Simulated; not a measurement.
The numbers below are computed, except where a source is named.
Problem. The mean radii <r> (bohr) of the occupied orbitals of an atom or ion are listed with their occupations. Level of theory: Dirac Kohn-Sham, PBE, spin-unpolarised, spherical densities, point nucleus (a radial shooting solver on a logarithmic mesh with Libxc functionals).

orbital  occ.      <r>
1s1/2       2  0.01257
2s1/2       2  0.05192
2p1/2       2  0.04174
2p3/2       4  0.05269
3s1/2       2   0.1354
3p1/2       2   0.1268
3p3/2       4   0.1464
3d3/2       4   0.1257
3d5/2       6   0.1314
4s1/2       2   0.2911
4p1/2       2   0.2884
4p3/2       4   0.3247
4d3/2       4   0.3179
4d5/2       6   0.3282
4f5/2       6   0.3089
4f7/2       8   0.3137
5s1/2       2   0.5600
5p1/2       1   0.5703
5p3/2       2   0.6244

Name the element and its charge. Open shells, if any, are shared by 2j + 1.

Solution. Z = 97, berkelium, charge +32: Bk32+ in [Kr] 4d10 4f14 5s2 5p3. The 1s radius gives Z: for a bare nucleus <r> = (2 gamma + 1)/(2Z) with gamma = sqrt(1 - (Z/c)^2), 0.01244 bohr for Z = 97, and screening makes it slightly larger (0.01257 here). The occupations add up to 65, and the charge is Z minus that.

The run behind this needed 0.14 s of wall time on one thread (processor not recorded).
